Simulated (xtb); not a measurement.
C2H10BN, charge -1, doublet, at the geometry of the source list (a state made from the parent by changing its charge; the spin is typed, not shown lowest); GFN2-xTB run with xtb 6.7.1.

A correct input:

xtb was given this input:
```
$ xtb mol.xyz --gfn 2 --chrg -1 --uhf 1 --json

# file mol.xyz
14

B      1.25460000     0.28220000     0.81690000
H      1.84900000    -0.72330000     1.06550000
H      1.76290000     0.91750000    -0.05490000
H      1.03460000     0.93010000     1.79660000
C     -0.10710000    -1.14110000    -0.83750000
N     -0.21740000    -0.18940000     0.25800000
C     -1.03850000     0.95350000    -0.11320000
H     -1.08970000    -1.47870000    -1.18160000
H      0.41760000    -0.66330000    -1.66360000
H      0.47850000    -1.99910000    -0.51580000
H     -0.63880000    -0.65320000     1.05850000
H     -2.04080000     0.64840000    -0.42920000
H     -0.55050000     1.48220000    -0.93080000
H     -1.11440000     1.63410000     0.73130000
```

It converges to -13.42715 Eh.

Edit:
```diff
-$ xtb mol.xyz --gfn 2 --chrg -1 --uhf 1 --json
+$ xtb mol.xyz --gfn 2 --chrg -1 --uhf 1 --charge=0 --json
```

Task: What happens when this is run?

Result: An option is misspelt. The program ignores the option; the run is otherwise unchanged.

Edit:
```diff
-$ xtb mol.xyz --gfn 2 --chrg -1 --uhf 1 --json
+$ xtb mol.xyz --gfn 2 --chrg -1 --uhf 2 --json
```

Task: What happens when this is run?

Result: --uhf was given the multiplicity, not the number of unpaired electrons. The program accepts it and gives the same energy as the correct input, -13.42715 Eh, so here the slip does no harm.

Edit:
```diff
-H     -1.11440000     1.63410000     0.73130000
+H    -1,11440000    1.63410000    0.73130000
```

Task: What does the program do after this edit?

Result: A coordinate of atom 14 has a decimal comma. The run ends without an error, but with the wrong result: -13.42596 Eh against -13.42715 Eh for the correct input (0.74 kcal/mol). Signs: gap 1.91 eV in place of 2.04 eV; gradient norm 0.319 Eh/bohr in place of 0.323 Eh/bohr.

Edit:
```diff
-$ xtb mol.xyz --gfn 2 --chrg -1 --uhf 1 --json
+$ xtb mol.xyz --gfn 3 --chrg -1 --uhf 1 --json
```

Task: Predict the outcome of the edited job.

Result: --gfn 3 names no method. The program accepts it and gives the same energy as the correct input, -13.42715 Eh, so here the slip does no harm.
